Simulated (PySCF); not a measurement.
Compound: C6H6N2.
SMILES with atom numbers: `[CH2:1]=[N:2][c:3]1[cH:4][cH:5][cH:6][cH:7][n:8]1` (hydrogens: H9, H10 on C1; H11 on C4; H12 on C5; H13 on C6; H14 on C7)

The same species was optimised twice, with GFN2-xTB and with PBE0-D3(BJ)/def2-SVP (PySCF), and the same property calculations (PySCF, gas phase) were run on both structures.

```csv
coordinate,GFN2-xTB,PBE0-D3(BJ)/def2-SVP,change
N2–C3 (Å),1.383,1.408,+0.025
C1=N2 (Å),1.256,1.269,+0.013
C6–C7 (Å),1.386,1.396,+0.010
C4–C5 (Å),1.380,1.390,+0.010
C7–N8 (Å),1.320,1.326,+0.006
C5–C6 (Å),1.389,1.393,+0.004
C3–C4 (Å),1.398,1.401,+0.003
C3–N8 (Å),1.332,1.333,+0.001
C1–N2–C3 (°),122.0,118.6,-3.4
N2–C3–N8 (°),118.7,120.5,+1.8
N2–C3–C4 (°),118.5,117.1,-1.4
C3–C4–C5 (°),118.3,118.7,+0.4
C3–N8–C7 (°),118.3,118.6,+0.3
C4–C5–C6 (°),119.0,118.8,-0.2
C4–C3–N8 (°),122.7,122.5,-0.2
C6–C7–N8 (°),123.6,123.4,-0.2
C1–N2–C3–C4 (°),-146,-168,-22
```

Rotational constants: A = 5466, B = 1715, C = 1325 MHz (GFN2-xTB) against A = 5418, B = 1719, C = 1308 MHz (PBE0-D3(BJ)/def2-SVP). Point groups within 0.08 Å: C1 and C1.

On the GFN2-xTB structure: lowest triplet, Tamm–Dancoff (eV) 3.34 [PBE0/def2-SVPD]; isotropic polarisability (au) 84.9 [PBE0/def2-SVPD]; HOMO (eV) -6.96 [PBE0/def2-SVPD]; LUMO (eV) -1.45 [PBE0/def2-SVPD]; dipole (D) 1.48 [PBE0/def2-SVPD]; HOMO (eV) -6.95 [PBE0/pcSseg-1]; LUMO (eV) -1.39 [PBE0/pcSseg-1]; dipole (D) 1.51 [PBE0/pcSseg-1]; GIAO shielding of C1 (ppm) 26.3 [PBE0/pcSseg-1]; GIAO shielding of N2 (ppm) -134.0 [PBE0/pcSseg-1]; GIAO shielding of C3 (ppm) 20.6 [PBE0/pcSseg-1]; GIAO shielding of C4 (ppm) 61.1 [PBE0/pcSseg-1]; GIAO shielding of C5 (ppm) 43.6 [PBE0/pcSseg-1]; GIAO shielding of C6 (ppm) 61.0 [PBE0/pcSseg-1]; GIAO shielding of C7 (ppm) 31.5 [PBE0/pcSseg-1]; GIAO shielding of N8 (ppm) -58.9 [PBE0/pcSseg-1].

Task: What do these properties become on the PBE0-D3(BJ)/def2-SVP structure?

Result: 
```tsv
property	level	on GFN2-xTB	on PBE0-D3(BJ)/def2-SVP	change
lowest triplet, Tamm–Dancoff (eV)	PBE0/def2-SVPD	3.34	3.36	+0.02
isotropic polarisability (au)	PBE0/def2-SVPD	84.9	86.0	+1.1
HOMO (eV)	PBE0/def2-SVPD	-6.96	-7.24	-0.28
LUMO (eV)	PBE0/def2-SVPD	-1.45	-1.68	-0.23
dipole (D)	PBE0/def2-SVPD	1.48	1.49	+0.01
energy, GFN2-xTB geometry as zero (kcal/mol)	PBE0/def2-SVPD	0.0	-1.3	-1.3
HOMO (eV)	PBE0/pcSseg-1	-6.95	-7.24	-0.29
LUMO (eV)	PBE0/pcSseg-1	-1.39	-1.62	-0.23
dipole (D)	PBE0/pcSseg-1	1.51	1.51	0.00
energy, GFN2-xTB geometry as zero (kcal/mol)	PBE0/pcSseg-1	0.0	-1.1	-1.1
GIAO shielding of C1 (ppm)	PBE0/pcSseg-1	26.3	21.8	-4.5
GIAO shielding of N2 (ppm)	PBE0/pcSseg-1	-134.0	-124.1	+9.9
GIAO shielding of C3 (ppm)	PBE0/pcSseg-1	20.6	21.0	+0.4
GIAO shielding of C4 (ppm)	PBE0/pcSseg-1	61.1	54.7	-6.4
GIAO shielding of C5 (ppm)	PBE0/pcSseg-1	43.6	40.7	-2.9
GIAO shielding of C6 (ppm)	PBE0/pcSseg-1	61.0	56.1	-4.9
GIAO shielding of C7 (ppm)	PBE0/pcSseg-1	31.5	30.5	-1.0
GIAO shielding of N8 (ppm)	PBE0/pcSseg-1	-58.9	-56.6	+2.3
```

The heavy atoms differ by 0.097 Å rms after alignment. Among bonds between heavy atoms N2–C3 changes most (+0.025 Å). Changes are differences of the printed values. Neither structure is proved a minimum here.

Conformer computed: `[CH2:1]=[N:2][c:3]1[cH:4][cH:5][cH:6][cH:7][n:8]1`: C1–N2–C3–C4 -168°.

Wall-clock times with 14 atoms in the input: PBE0/pcSseg-1 NMR shielding (2 runs), 16 to 20 s each; PBE0-D3(BJ)/def2-SVP geometry optimisation, 70 s; TDDFT PBE0/def2-SVPD (2 runs), 53 s to 3.7 min each. They ran on one thread (processor not recorded). The times give a sense of scale, and aren't a controlled comparison.
